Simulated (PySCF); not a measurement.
Cost against size for one kind of job: GIAO PBE0/pcSseg-1 NMR shielding, non-relativistic, gas phase in PySCF 2.14.0, density-fitted response routines; work: shieldings, charges and field gradients. Hardware: Arm Neoverse V1, one thread (shared host). The host was shared with other jobs, so the times are rough.

```csv
species (SMILES),atoms,electrons,basis functions,SCF cycles,wall time
[NH3+][BH2-]O,9,26,81,13,3.8 s
[CH3][Ge@@H]([Cl])/[CH]=C\C=O,14,88,185,13,?
CB(C)CS[BH2-][PH3+],20,72,198,14,37 s
C=C[Si@H](NC)C(=C)Br,18,96,217,12,?
C=C=C[CH2][GeH2][NH][GeH3],18,106,222,12,?
```

Problem. Estimate the withheld figures.

Solution. `[CH3][Ge@@H]([Cl])/[CH]=C\C=O`: 32 s; `C=C[Si@H](NC)C(=C)Br`: 50 s; `C=C=C[CH2][GeH2][NH][GeH3]`: 57 s.

Problem. With all rows, how does the wall time grow with the number of basis functions N?

Solution. A straight line through log(time) against log(N) has slope 2.6 between N = 81 and 222, and the rows scatter about it by a factor of about 1.1 (standard error of the fit). This is a fit to these rows, whose iteration counts differ, not the method's formal scaling.
